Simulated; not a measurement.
The numbers below are computed, except where a source is named.
Tb V, 61 electrons, occupied as [Xe] 4f6 6p1 (not the ground configuration).

Level of theory: scalar-relativistic Kohn-Sham, BP86, spin-polarised, spherical densities, finite nucleus; open shells are filled with parallel spins first (spin-orbit coupling, left out, can overturn this in heavy ions); Fermi nuclear charge, rms radius 5.06 fm (a radial shooting solver on a logarithmic mesh with Libxc functionals).

Energy parts (eV):
| part | energy |
|---|---|
| total | -318523.40 |
| kinetic | 342796.30 |
| electron-nucleus | -774343.93 |
| Hartree | 119968.08 |
| exchange-correlation | -6943.85 |

Orbitals (lengths in bohr, moments of r in powers of bohr):
[
 {"orbital": "1s up", "occ.": "1", "eigenvalue (eV)": "-51925.37", "<1/r>": "73.09"},
 {"orbital": "1s down", "occ.": "1", "eigenvalue (eV)": "-51925.35", "<1/r>": "73.09"},
 {"orbital": "2s up", "occ.": "1", "eigenvalue (eV)": "-8664.921", "<1/r>": "16.97"},
 {"orbital": "2s down", "occ.": "1", "eigenvalue (eV)": "-8664.852", "<1/r>": "16.97"},
 {"orbital": "2p up", "occ.": "3", "eigenvalue (eV)": "-7707.738", "<1/r>": "15.81"},
 {"orbital": "2p down", "occ.": "3", "eigenvalue (eV)": "-7707.681", "<1/r>": "15.81"},
 {"orbital": "3s up", "occ.": "1", "eigenvalue (eV)": "-1978.940", "<1/r>": "6.233"},
 {"orbital": "3s down", "occ.": "1", "eigenvalue (eV)": "-1976.245", "<1/r>": "6.239"},
 {"orbital": "3p up", "occ.": "3", "eigenvalue (eV)": "-1683.679", "<1/r>": "5.851"},
 {"orbital": "3p down", "occ.": "3", "eigenvalue (eV)": "-1680.997", "<1/r>": "5.857"},
 {"orbital": "3d up", "occ.": "5", "eigenvalue (eV)": "-1298.225", "<1/r>": "5.550"},
 {"orbital": "3d down", "occ.": "5", "eigenvalue (eV)": "-1296.164", "<1/r>": "5.556"},
 {"orbital": "4s up", "occ.": "1", "eigenvalue (eV)": "-449.2057", "<1/r>": "2.642"},
 {"orbital": "4s down", "occ.": "1", "eigenvalue (eV)": "-443.2636", "<1/r>": "2.641"},
 {"orbital": "4p up", "occ.": "3", "eigenvalue (eV)": "-351.3540", "<1/r>": "2.431"},
 {"orbital": "4p down", "occ.": "3", "eigenvalue (eV)": "-345.4993", "<1/r>": "2.429"},
 {"orbital": "4d up", "occ.": "5", "eigenvalue (eV)": "-216.8682", "<1/r>": "2.156"},
 {"orbital": "4d down", "occ.": "5", "eigenvalue (eV)": "-211.1331", "<1/r>": "2.151"},
 {"orbital": "5s up", "occ.": "1", "eigenvalue (eV)": "-103.0386", "<1/r>": "1.080"},
 {"orbital": "5s down", "occ.": "1", "eigenvalue (eV)": "-100.3554", "<1/r>": "1.063"},
 {"orbital": "5p up", "occ.": "3", "eigenvalue (eV)": "-76.7838", "<1/r>": "0.9420"},
 {"orbital": "5p down", "occ.": "3", "eigenvalue (eV)": "-74.7329", "<1/r>": "0.9262"},
 {"orbital": "4f up", "occ.": "6", "eigenvalue (eV)": "-69.4500", "<1/r>": "1.695"},
 {"orbital": "4f down", "occ.": "0", "eigenvalue (eV)": "-64.1190", "<1/r>": "1.671"},
 {"orbital": "6p up", "occ.": "1", "eigenvalue (eV)": "-29.4434", "<1/r>": "0.4133"}
]

The highest occupied level is 6p up at -29.443 eV. The configuration is held as typed, so some empty levels lie below it. The electron density at the nucleus is 7.208e+05 e/bohr^3 (large components only). Spin moment in Bohr magnetons: 7. Summed over all electrons, <r^2> = 39.90 bohr^2, which gives a Langevin (diamagnetic) susceptibility term of -31.6 x 10^-6 cm^3/mol. The density falls to 0.001 e/bohr^3 at r = 4.12 bohr.

The run behind this needed 0.34 s of wall time on one thread (processor not recorded).
